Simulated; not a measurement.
Two isomers of C2H9BN2: A = `CNB(C)N`, B = `BN(C)CN`.

Program: an electronic-structure code. Geometries: PBE0-D4/def2-TZVP. ΔE: electronic, gas phase. CBS: MP2 limit from def2 TZ/QZ plus the TZ coupled-cluster correction, frozen cores. DFT in def2-TZVPP. B3LYP here is the variant with VWN-RPA as its local correlation; programs differ in this. One conformer a species, not always the lowest.

Which isomer does CCSD(T)/CBS put lower? Give the gap. (Best estimate.)

Computed: A, by 49.0 kcal/mol.

Give E(B) − E(A) in kcal/mol with PBE0-D4, ωB97M-V, B2PLYP, HF/def2-TZVPP, B3LYP, r2SCAN-D4, PBE-D4. (Best estimate.)

The program gave: PBE0-D4 49.2, ωB97M-V 49.5, B2PLYP 49.2, HF/def2-TZVPP 50.3, B3LYP 49.5, r2SCAN-D4 50.0, PBE-D4 47.8. None reverses the order clearly.

Largest T1 diagnostic: 0.012.

From PBE to PBE0 (25 % exact exchange), in def2-TZVPP and without D4, E(B) − E(A) moves by +1.3 kcal/mol. In def2-TZVPP, CCSD(T) changes the Hartree–Fock value by −2.5 kcal/mol (the triples alone add −0.8 kcal/mol) and MP2 changes it by −1.1 kcal/mol.

Wall times of runs on species here (14 atoms): PBE-D4/def2-TZVPP single point (2 runs), 1.2 to 2.9 s each; CCSD(T)/def2-TZVPP single point (2 runs), 77 s to 3.6 min each. They ran on 4 threads of AMD EPYC 9R45 or Arm Neoverse V1. The hosts were shared, and the program was a development build.
